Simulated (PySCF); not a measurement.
Molfile (atoms numbered from 1):
```
C3H7ClSi2
     RDKit          3D

 13 13  0  0  0  0  0  0  0  0999 V2000
    2.5793   -0.8592   -0.2045 Cl  0  0  0  0  0  0  0  0  0  0  0  0
    1.1072   -0.1249    0.3690 C   0  0  0  0  0  0  0  0  0  0  0  0
   -0.0697   -0.7644    0.2441 C   0  0  0  0  0  0  0  0  0  0  0  0
   -1.3779   -0.1947    0.7150 C   0  0  0  0  0  0  0  0  0  0  0  0
   -1.1464    1.5453    1.4866 Si  0  0  0  0  0  4  0  0  0  0  0  0
    1.1670    1.5839    1.1664 Si  0  0  0  0  0  4  0  0  0  0  0  0
   -0.0857   -1.7565   -0.2257 H   0  0  0  0  0  0  0  0  0  0  0  0
   -2.0906   -0.1473   -0.1273 H   0  0  0  0  0  0  0  0  0  0  0  0
   -1.8416   -0.8774    1.4488 H   0  0  0  0  0  0  0  0  0  0  0  0
   -1.9068    2.5860    0.7308 H   0  0  0  0  0  0  0  0  0  0  0  0
   -1.5856    1.5741    2.9147 H   0  0  0  0  0  0  0  0  0  0  0  0
    2.0148    1.5784    2.3963 H   0  0  0  0  0  0  0  0  0  0  0  0
    1.7041    2.6049    0.2180 H   0  0  0  0  0  0  0  0  0  0  0  0
  1  2  1  0
  2  3  2  0
  3  4  1  0
  4  5  1  0
  5  6  1  0
  6  2  1  0
  3  7  1  0
  4  8  1  0
  4  9  1  0
  5 10  1  0
  5 11  1  0
  6 12  1  0
  6 13  1  0
M  END
```

Geometry: PBE0-D3(BJ)/def2-SVP; GIAO absolute shieldings from PySCF 2.14, gas phase, non-relativistic, averaged over equivalent atoms.

At PBE0/cc-pVDZ (131 basis functions, 10 s wall time on 1 thread of an Intel Xeon 6975P-C, shared host):
```tsv
atoms	σ (ppm)
Cl1	746.0
C3	47.7
C2	53.4
C4	181.5
Si6	475.2
Si5	475.7
H7	24.67
H12/H13	26.98
H10/H11	27.32
H8/H9	29.34
```

Task: Estimate the result of repeating the calculation with mPW1PW91/pcSseg-1.

Result: 
```json
{"atoms": "Cl1", "σ at mPW1PW91/pcSseg-1": "701.7", "change": "-44.3"}
{"atoms": "C3", "σ at mPW1PW91/pcSseg-1": "26.3", "change": "-21.4"}
{"atoms": "C2", "σ at mPW1PW91/pcSseg-1": "35.5", "change": "-17.9"}
{"atoms": "C4", "σ at mPW1PW91/pcSseg-1": "168.5", "change": "-13.0"}
{"atoms": "Si6", "σ at mPW1PW91/pcSseg-1": "414.4", "change": "-60.8"}
{"atoms": "Si5", "σ at mPW1PW91/pcSseg-1": "415.8", "change": "-59.9"}
{"atoms": "H7", "σ at mPW1PW91/pcSseg-1": "24.61", "change": "-0.06"}
{"atoms": "H12/H13", "σ at mPW1PW91/pcSseg-1": "27.04", "change": "+0.06"}
{"atoms": "H10/H11", "σ at mPW1PW91/pcSseg-1": "27.38", "change": "+0.06"}
{"atoms": "H8/H9", "σ at mPW1PW91/pcSseg-1": "29.33", "change": "-0.01"}
```

The largest change is at Si6 (silicon bonded to C, Si, 2 H, in a 5-membered ring). Cost: 158 basis functions, 17 s wall time on 1 thread of an Intel Xeon 6975P-C, shared host. The order of the carbon signals is the same at both levels.

Carbons that carry Cl, above all several Cl atoms, come out too deshielded, partly because spin–orbit coupling is missing.
